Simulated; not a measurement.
Gas-phase electronic energies from the program, PBE0-D4/def2-TZVP geometries. CCSD(T)/CBS is the MP2 limit (def2-TZVPP, def2-QZVPP) plus CCSD(T) − MP2 in def2-TZVPP, frozen cores. DFT in def2-TZVPP. B3LYP here is the variant with VWN-RPA as its local correlation; programs differ in this. One conformer a species, not always the lowest.

Consider the redistribution: `F[SiH2]C1C[SiH2]1` + `CO[SiH2]F` → `F[SiH2]O[SiH2]F` + `CC1C[SiH2]1`.

```json
{"level": "PBE-D4", "ΔE (kJ/mol)": "-144.3", "difference from CCSD(T)/CBS": "16.0"}
{"level": "r2SCAN-D4", "ΔE (kJ/mol)": "-156.1", "difference from CCSD(T)/CBS": "4.2"}
{"level": "B3LYP-D4", "ΔE (kJ/mol)": "-155.8", "difference from CCSD(T)/CBS": "4.5"}
{"level": "ωB97X-V", "ΔE (kJ/mol)": "-153.2", "difference from CCSD(T)/CBS": "7.1"}
{"level": "ωB97M-V", "ΔE (kJ/mol)": "-155.0", "difference from CCSD(T)/CBS": "5.3"}
{"level": "B2PLYP", "ΔE (kJ/mol)": "-160.4", "difference from CCSD(T)/CBS": "-0.1"}
{"level": "PBE", "ΔE (kJ/mol)": "-145.1", "difference from CCSD(T)/CBS": "15.2"}
{"level": "PBE0", "ΔE (kJ/mol)": "-151.4", "difference from CCSD(T)/CBS": "8.9"}
{"level": "B3LYP", "ΔE (kJ/mol)": "-157.3", "difference from CCSD(T)/CBS": "3.0"}
{"level": "SCS-MP2/def2-TZVPP", "ΔE (kJ/mol)": "-163.4", "difference from CCSD(T)/CBS": "-3.1"}
{"level": "CCSD/def2-TZVPP", "ΔE (kJ/mol)": "-161.8", "difference from CCSD(T)/CBS": "-1.5"}
{"level": "CCSD(T)/def2-TZVPP", "ΔE (kJ/mol)": "-159.4", "difference from CCSD(T)/CBS": "0.9"}
{"level": "HF/def2-QZVPP", "ΔE (kJ/mol)": "-171.6", "difference from CCSD(T)/CBS": "-11.3"}
{"level": "HF/CBS(def2)", "ΔE (kJ/mol)": "-171.8", "difference from CCSD(T)/CBS": "-11.5"}
{"level": "MP2/CBS(def2)", "ΔE (kJ/mol)": "-165.2", "difference from CCSD(T)/CBS": "-4.9"}
{"level": "CCSD/CBS(def2)", "ΔE (kJ/mol)": "-162.8", "difference from CCSD(T)/CBS": "-2.5"}
{"level": "CCSD(T)/CBS", "ΔE (kJ/mol)": "-160.3", "difference from CCSD(T)/CBS": "0"}
```

Largest T1 diagnostic among the species: 0.012.

In def2-TZVPP, CCSD(T) changes the Hartree–Fock value by +10.4 kJ/mol (the triples alone add +2.5 kJ/mol) and MP2 changes it by +5.5 kJ/mol. From PBE to PBE0 (25 % exact exchange), in def2-TZVPP and without D4, ΔE moves by −6.3 kJ/mol.

CCSD(T)/CBS has its own doubt, a few kJ/mol and more with outer-core shells, so smaller differences from it don't rank the levels.

Wall-clock times of runs on species here (9 to 12 atoms): PBE-D4/def2-TZVPP single point (4 runs), 3 to 4.3 s each; B3LYP-D4/def2-TZVPP single point (4 runs), 4.8 to 7.5 s each; wB97X-V/def2-TZVPP single point (4 runs), 8.5 to 13 s each; wB97M-V/def2-TZVPP single point (4 runs), 13 to 19 s each; PBE0-D4/def2-TZVP relaxation (4 runs), 32 to 38 s each; CCSD(T)/def2-TZVPP single point (4 runs), 97 s to 9.5 min each. They ran on 2 to 4 threads of Arm Neoverse V1 (where recorded). Some hosts were shared, and the program was a development build.
